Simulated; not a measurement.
Consider the ligand exchange at a B–C bond: `BC(C)(C)F` + `CC(O)[SeH]` → `B[Se]C(C)O` + `CC(C)F`.

Program: an electronic-structure code. Geometries: PBE0-D4/def2-TZVP. ΔE: electronic, gas phase. CBS: MP2 limit from def2 TZ/QZ plus the TZ coupled-cluster correction, frozen cores. DFT in def2-TZVPP. For Se outer-core shells are correlated without core-valence functions, which leaves a few kJ/mol of doubt a bond. Scalar relativity is left out up to krypton. Each species was taken in one conformer, which may not be the lowest.

`BC(C)(C)F`:

Z-matrix (Å, degrees):
```
C
C 1 1.523
C 1 1.523 2 111.3
B 1 1.563 2 110.5 3 123.3
F 1 1.409 2 106.6 3 -115.9
H 2 1.091 1 110.9 3 -61.2
H 2 1.092 1 111.3 3 177.9
H 2 1.093 1 109.2 3 58.7
H 3 1.091 1 110.8 2 61.2
H 3 1.093 1 109.2 2 -58.6
H 3 1.092 1 111.3 2 -177.8
H 4 1.196 1 118.2 2 -62.1
H 4 1.193 1 121.4 2 117.8
```

`CC(O)[SeH]`:

```xyz
10

C     0.018    0.149    0.994
C    -0.414    0.073   -0.452
O    -0.370   -1.240   -0.953
Se    0.664    1.213   -1.619
H    -0.028    1.173    1.365
H    -0.641   -0.469    1.616
H     1.040   -0.221    1.108
H    -1.419    0.502   -0.569
H    -0.793   -1.817   -0.309
H     1.943    0.638   -1.182
```

`B[Se]C(C)O`:

```xyz
12

B     1.768    1.675    0.378
Se    0.705    0.944   -0.998
C    -0.227   -0.523   -0.004
C    -1.698   -0.509   -0.321
O     0.284   -1.767   -0.359
H     1.706    1.223    1.482
H     2.484    2.585    0.096
H    -0.036   -0.283    1.046
H    -1.862   -0.669   -1.388
H    -2.147    0.442   -0.033
H    -2.192   -1.316    0.226
H     1.216   -1.802   -0.124
```

`CC(C)F`:

```xyz
11

C     0.747    1.021    0.242
C     0.309   -0.422    0.245
C    -0.971   -0.672   -0.513
F     0.118   -0.820    1.569
H     1.649    1.148    0.843
H     0.961    1.350   -0.777
H    -0.040    1.657    0.654
H     1.110   -1.060   -0.149
H    -1.778   -0.056   -0.109
H    -1.263   -1.721   -0.437
H    -0.841   -0.425   -1.569
```

(1) Is it downhill or uphill in electronic energy at CCSD(T)/CBS, and by how much? (Estimate.)

(2) What do these levels give: PBE-D4, PBE, PBE0, MP2/def2-TZVPP, SCS-MP2/def2-QZVPP, MP2/CBS(def2)? (An estimate is asked.)

Largest T1 diagnostic among the species: 0.013.

## Answers

(1) Computed: Downhill: ΔE = -1.30 eV.

(2) The program gave: PBE-D4 -1.38, PBE -1.39, PBE0 -1.34, MP2/def2-TZVPP -1.34, SCS-MP2/def2-QZVPP -1.29, MP2/CBS(def2) -1.34 eV.

In def2-TZVPP, CCSD(T) changes the Hartree–Fock value by −0.12 eV (the triples alone add −0.04 eV) and MP2 changes it by −0.16 eV. From PBE to PBE0 (25 % exact exchange), in def2-TZVPP and without D4, ΔE moves by +0.05 eV.

Wall-clock times of runs on species here (10 to 13 atoms): PBE-D4/def2-TZVPP single point (4 runs), 1.9 to 3.1 s each; PBE0-D4/def2-TZVPP single point (4 runs), 2.2 to 3.7 s each; MP2/def2-QZVPP single point (4 runs), 16 to 34 s each; PBE0-D4/def2-TZVP relaxation (4 runs), 16 s to 4 min each; PBE0-D4/def2-TZVP vibrational analysis (2 runs), 2 to 2.8 min each; CCSD(T)/def2-TZVPP single point (4 runs), 69 s to 5.7 min each. They ran on 2 to 4 threads of Arm Neoverse V1 or Arm Neoverse V2 (where recorded). Some hosts were shared with other jobs. The program was a development build.
